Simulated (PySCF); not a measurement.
[Ac(NH3)]3+ at several levels of theory

Computed with PySCF 2.14.0 (density fitting, no spin-orbit coupling) at the geometry relaxed with r2SCAN:

```xyz
5
[Ac(NH3)]3+ (singlet)
Ac    0.0000    0.0000   -0.1387
N     0.0000    0.0000    2.4168
H     0.9350    0.0000    2.8800
H    -0.4675    0.8097    2.8800
H    -0.4675   -0.8098    2.8800
```

```json
{"level": "r2SCAN", "basis": "Ac Stuttgart RSC 1997 with ECP60, N def2-SVP, H def2-SVP", "state": "singlet", "HOMO (eV)": "-24.83", "gap (eV)": "6.64", "charge on Ac1 (e)": "2.54", "population of f-type functions on Ac1 (core shells left out)": "0.09", "dipole about the centre of mass (D)": "4.14", "largest force component (eV/Å)": "0.01"}
{"level": "CAM-B3LYP", "basis": "the same", "state": "singlet", "HOMO (eV)": "-27.36", "gap (eV)": "10.17", "charge on Ac1 (e)": "2.54", "population of f-type functions on Ac1 (core shells left out)": "0.08", "dipole about the centre of mass (D)": "4.02", "largest force component (eV/Å)": "0.09"}
{"level": "TPSSh", "basis": "the same", "state": "singlet", "HOMO (eV)": "-25.24", "gap (eV)": "6.89", "charge on Ac1 (e)": "2.52", "population of f-type functions on Ac1 (core shells left out)": "0.09", "dipole about the centre of mass (D)": "4.19", "largest force component (eV/Å)": "0.09"}
{"level": "BP86", "basis": "the same", "state": "singlet", "HOMO (eV)": "-24.70", "gap (eV)": "5.81", "charge on Ac1 (e)": "2.49", "population of f-type functions on Ac1 (core shells left out)": "0.09", "dipole about the centre of mass (D)": "4.38", "largest force component (eV/Å)": "0.38"}
{"level": "r2SCAN", "basis": "Ac Stuttgart RSC 1997 with ECP60, N def2-TZVP, H def2-TZVP", "state": "singlet", "HOMO (eV)": "-24.74", "gap (eV)": "6.57", "charge on Ac1 (e)": "2.58", "population of f-type functions on Ac1 (core shells left out)": "0.08", "dipole about the centre of mass (D)": "4.21", "largest force component (eV/Å)": "0.45"}
{"level": "r2SCAN", "basis": "Ac cc-pVDZ-X2C, N x2c-SVPall, H x2c-SVPall", "state": "singlet", "HOMO (eV)": "-24.79", "gap (eV)": "6.73", "charge on Ac1 (e)": "2.56", "population of f-type functions on Ac1 (core shells left out)": "0.08", "dipole about the centre of mass (D)": "4.09", "largest force component (eV/Å)": "0.04"}
```

Charges are Mulliken's, which hang on the basis. The relaxation used the grid (50, 194), these runs (75, 302) or, all-electron (x2c bases, spin-free X2C Hamiltonian), (99, 590).

(1) What does M06-L with Ac Stuttgart RSC 1997 with ECP60, N def2-SVP, H def2-SVP give here?

No frequency check is given that shows the relaxed geometry to be a minimum.

Results:

(1) state singlet, HOMO (eV) -24.77, gap (eV) 6.42, charge on Ac1 (e) 2.57, population of f-type functions on Ac1 (core shells left out) 0.08, dipole about the centre of mass (D) 4.03, largest force component (eV/Å) 0.19. Time: 9.8 s on 2 threads of Arm Neoverse V1 (shared host), from an already converged density.
